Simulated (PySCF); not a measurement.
**Spinor energies of Ac⁸⁶⁺ (actinium, charge +86)**

Start: [He] 2s1; 2s1/2 filled at m_j = +1/2. Calculated with PySCF 2.14 in an uncontracted even-tempered set (16 s from 86 bohr⁻², ratio 2.4; 13 p from 110 bohr⁻², ratio 2.4; 5 d from 340 bohr⁻², ratio 2.6; 4 f from 510 bohr⁻², ratio 2.6): generalised Hartree-Fock with the X2C-1e Hamiltonian and a Gaussian nucleus; one run each with spin-orbit coupling (SO) switched off, then screened by Boettger's factors.

```csv
spinor shell,electrons,"ε, spin-free (eV)","ε, screened SO (eV)",weight of nominal j (screened SO),"rms radius, screened SO (bohr)"
1s1/2,2,-119709.7,-119709.7,1.000,0.0160
2s1/2,1,-30344.5,-30344.5,1.000,0.0623
```

```json
{"quantity": "E (hartree)", "spin-free": "-10030.82988", "screened SO": "-10030.82988"}
{"quantity": "M_J", "spin-free": "1/2", "screened SO": "1/2"}
{"quantity": "⟨J²⟩", "spin-free": "0.750", "screened SO": "0.750"}
{"quantity": "⟨L²⟩", "spin-free": "0.000", "screened SO": "0.000"}
{"quantity": "⟨S²⟩", "spin-free": "0.750", "screened SO": "0.750"}
```

Each row is a mean over spinors that exchange with the open shell spreads, by up to 103.27 eV (1s1/2).

Breit and QED terms are absent; they matter most for the inner s and p1/2 levels.

Densities and radii are taken from the X2C orbitals without a picture-change correction, which distorts them close to the nucleus.

Without spin-orbit coupling the j labels of p, d and f shells carry no meaning; the spin-free column gives the mean over the occupied spinors of each nl shell.
